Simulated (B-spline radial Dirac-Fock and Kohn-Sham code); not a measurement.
Calculated with a radial B-spline solver, using relaxed Dirac-Fock hole states (ΔSCF) with Breit and QED corrections and a finite nucleus. Free neutral atoms.

Question: Order these X-ray lines by photon energy, lowest first.
A. Tm Lβ4
B. Rh Kα1
C. Ac Lγ5
D. Au Lγ1
E. Am Lα2
F. Kr Kβ2'

Answer: A (8030.2 eV), D (13377.9 eV), F (14313.1 eV), E (14410.7 eV), C (17805.9 eV), B (20214.3 eV).
